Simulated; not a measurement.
Computed with an electronic-structure code on PBE0-D4/def2-TZVP structures; ΔE is electronic, products minus reactants. CCSD(T)/CBS is the MP2 limit (def2-TZVPP, def2-QZVPP) plus CCSD(T) − MP2 in def2-TZVPP, frozen cores. def2 core potentials past Kr. For Hf, In outer-core shells are correlated without core-valence functions, which leaves a few kJ/mol of doubt a bond. One conformer a species, not always the lowest.

Consider the substitution at a C–In bond: `C[CH2][In]([F])[Cl]` + `C[N](C)[Hf]([OH])([Cl])[N](C)C` → `CC[O][Hf]([Cl])([N](C)C)[N](C)C` + `[F][InH][Cl]`.

```json
{"level": "MP2/def2-SVP", "ΔE (kJ/mol)": "39.9"}
{"level": "CCSD/def2-SVP", "ΔE (kJ/mol)": "32.1"}
```

Question: What does CCSD(T)/CBS give? (Best estimate.)

Answer: the program gave: +60.2 kJ/mol. The listed levels differ from it by -20.3, -28.1 kJ/mol.

Largest T1 diagnostic among the species: 0.015.

At CCSD(T), def2-SVP lies −29.0 kJ/mol from the extrapolated value and def2-TZVPP −8.5 kJ/mol. From BLYP to BHLYP (50 % exact exchange), in def2-TZVPP and without D4, ΔE moves by −9.1 kJ/mol. In def2-TZVPP, CCSD(T) changes the Hartree–Fock value by +12.9 kJ/mol (the triples alone add +0.5 kJ/mol) and MP2 changes it by +23.8 kJ/mol.

CCSD(T)/CBS has its own doubt, a few kJ/mol and more with outer-core shells, so smaller differences from it don't rank the levels.

Wall times of runs on species here (4 to 28 atoms): PBE0-D4/def2-TZVPP single point (4 runs), 1 to 3.9 s each on 2 to 11 threads, plus one NVIDIA H100 GPU for 2 of the runs; PBE0-D4/def2-TZVP vibrational analysis (2 runs), 14 s to 3.2 min each on 2 to 4 threads. They ran on AMD EPYC 7R13 or Arm Neoverse V2 (where recorded). Some hosts and some GPUs were shared, and the program was a development build.
